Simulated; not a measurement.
Values are calculated unless marked as measured or tabulated.
All-electron atom: Md72+ in [Ar] 3d10 4s1. Code: a radial shooting solver on a logarithmic mesh with Libxc functionals. Model: Dirac Kohn-Sham, exchange-only PBE, spin-unpolarised, spherical densities, finite nucleus; Fermi nuclear charge, rms radius 5.89 fm (estimated from 0.836 A^(1/3) + 0.57 fm).

Normalised radial functions P(r) = r R(r) (large component), r in bohr:

```
   r/bohr * 2p3/2, o 4p1/2 (the largest magnitude, 4.28, reaches the edge; | marks zero, & curves that meet)
  0.00144                             *o
 0.001816                             |&
 0.002309                             |&
 0.002911                             |*o
 0.003701                             | &
 0.004668                             |  &
 0.005934                             |  o*
 0.007483                             |   o *
 0.009513                             |    o  *
    0.012                             |     o    *
  0.01525                             |      o       *
  0.01923                             |      o           *
  0.02445                             |      o               *
  0.03083                             |    o                    *
   0.0392                             | o                        *
  0.04943                           o |                         *
  0.06284                      o      |                    *
  0.07925                    o        |              *
   0.1007                     o       |        *
   0.1271                          o  |   *
   0.1615                             |*    o
   0.2037                             *             o
    0.259                             *              o
   0.3266                             *         o
   0.4151                             *   o
   0.5236                             *o
   0.6656                             &
   0.8394                             &
```

2p3/2: eigenvalue -26147 eV, 0 radial nodes, <r> = 0.0501 bohr, 90 % of the charge inside 0.0815 bohr. 4p1/2 (empty): eigenvalue -5842.1 eV, 2 radial nodes at r = 0.0447, 0.137 bohr, <r> = 0.240 bohr, 90 % of the charge inside 0.345 bohr.

The calculation behind this took 0.11 s of wall time on one thread (processor not recorded).
